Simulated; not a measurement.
Reaction (redistribution): `COB(C)O[SiH3]` + `C#C[SiH](F)OC` → `CB(F)O[SiH3]` + `C#C[SiH](OC)OC`

Gas-phase electronic energies from the program, PBE0-D4/def2-TZVP geometries. CCSD(T)/CBS adds triple-zeta CCSD(T) − MP2 to the extrapolated MP2 energy (def2 sets, frozen cores). Functionals use def2-TZVPP. Each species was taken in one conformer, which may not be the lowest.

| species | ωB97X-V energy (Eh) |
| --- | --- |
| `COB(C)O[SiH3]` | -546.54999 |
| `C#C[SiH](F)OC` | -581.92652 |
| `CB(F)O[SiH3]` | -531.27851 |
| `C#C[SiH](OC)OC` | -597.18821 |

Question: Work out ΔE.

Answer: ΔE = (-531.27851) + (-597.18821) − (-546.54999) − (-581.92652) = 0.00979 Eh = +6.1 kcal/mol. CCSD(T)/CBS gives +7.0 kcal/mol.

Largest T1 diagnostic among the species: 0.012.

In def2-TZVPP, CCSD(T) changes the Hartree–Fock value by +1.7 kcal/mol (the triples alone add +0.2 kcal/mol) and MP2 changes it by +1.8 kcal/mol.

Wall-clock times of runs on species here: PBE0-D4/def2-TZVP vibrational analysis (2 runs), 2 to 3.2 min each. They ran on 4 threads of Arm Neoverse V1. Shared hosts; development build.
